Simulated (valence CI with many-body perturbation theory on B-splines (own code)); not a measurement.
Values are calculated unless marked as measured or tabulated.
# Ladder of approximations for Ts⁸⁴⁺

Method: configuration interaction combined with many-body perturbation theory (CI+MBPT): five valence electrons over a frozen Dirac-Fock core [Ar] 3d10, a basis of 9 s, 9 p, 8 d, 6 f, 3 g, 1 h functions for each j, with the one-electron correlation potential Σ1, the two-electron term Σ2, the three-electron term Σ3, Breit, model QED; selected CI, second order for the rest (own B-spline code, finite nucleus).

The last digits are not significant, and no measured levels were compared; by estimate large intervals hold to a few tenths of a per cent, small ones and those within an open d or f shell to about a per cent. Among the levels kept, up to 630 cm⁻¹ of a level comes from second order outside the variational space, and about a tenth of that is noise between levels of different J, which matters for small intervals. The start configuration was taken from a lighter ion of the sequence.

Each rung adds one term. CI alone is the Dirac-Coulomb CI over the frozen core; QED comes last and gives the full result, which names the levels. Energies are above (4s^2 4p1/2^2 4p3/2) J=3/2 on the same rung, in eV.

Levels are named by their leading jj configuration (3d3/2^4 stands for four electrons in 3d with j = 3/2), which in mixed levels can hold well under half, so a name can repeat and another be missing. Letters in brackets count levels of one name in rising energy.

```tsv
Level	CI alone	+ Σ1	+ Σ2	+ Σ3	+ Breit	Full
(4s^2 4p1/2^2 4d3/2) J=3/2	322.9	322.4	322.0	322.0	322.1	319.5
(4s^2 4p1/2^2 4d5/2) J=5/2	551.6	551.4	550.4	550.4	547.4	545.2
(4s^2 4p1/2^2 4f5/2) J=5/2	890.6	890.3	889.3	888.9	884.7	882.0
(4s^2 4p1/2^2 4f7/2) J=7/2	965.6	965.5	964.6	964.2	957.9	955.4
(4s^2 4p1/2 4p3/2^2) J=3/2	1242.2	1243.3	1244.3	1244.4	1230.8	1230.8
(4s^2 4p1/2 4p3/2^2) J=5/2	1251.5	1252.5	1253.5	1253.5	1239.6	1239.6
(4s^2 4p1/2 4p3/2^2) J=1/2	1264.6	1265.7	1266.5	1266.5	1253.1	1253.0
(4s 4p1/2^2 4p3/2^2) J=5/2	1466.1	1466.8	1467.6	1467.7	1461.6	1455.0
(4s 4p1/2^2 4p3/2^2) J=1/2	1495.3	1496.0	1496.3	1496.3	1490.4	1483.9
(4s 4p1/2^2 4p3/2^2) J=3/2	1497.3	1498.0	1497.9	1498.0	1491.6	1485.3
(4s^2 4p1/2 4p3/2 4d3/2) J=5/2 [a]	1562.3	1562.9	1563.6	1563.7	1549.8	1547.2
(4s^2 4p1/2 4p3/2 4d3/2) J=3/2 [a]	1564.4	1565.0	1565.6	1565.7	1552.0	1549.4
(4s^2 4p1/2 4p3/2 4d3/2) J=1/2 [a]	1564.3	1564.9	1565.6	1565.7	1552.2	1549.6
(4s^2 4p1/2 4p3/2 4d3/2) J=7/2	1572.9	1573.5	1574.2	1574.2	1559.9	1557.3
(4s^2 4p1/2 4p3/2 4d3/2) J=5/2 [b]	1602.3	1602.9	1602.4	1602.4	1588.5	1585.8
(4s^2 4p1/2 4p3/2 4d3/2) J=3/2 [b]	1606.7	1607.2	1606.3	1606.2	1592.9	1590.0
(4s^2 4p1/2 4p3/2 4d3/2) J=1/2 [b]	1608.0	1608.6	1607.8	1607.8	1594.4	1591.7
(4s^2 4p1/2 4p3/2 4d5/2) J=7/2 [a]	1775.0	1775.9	1776.6	1776.7	1760.1	1757.8
(4s^2 4p1/2 4p3/2 4d5/2) J=9/2	1786.1	1787.0	1787.6	1787.6	1770.4	1768.2
```

Problem. How does the ionisation energy move along the ladder, and which term matters most?

Solution. CI alone 7418.5, + Σ1 7420.3, + Σ2 7421.4, + Σ3 7420.9, + Breit 7412.9, + QED 7410.7 eV. The largest step is Breit, -7.9 eV.

The run behind this took 5.6 min of wall time on one thread of Intel Xeon Platinum 8259CL (Skylake/Cascade Lake). The host was shared with other jobs, which can slow a run.
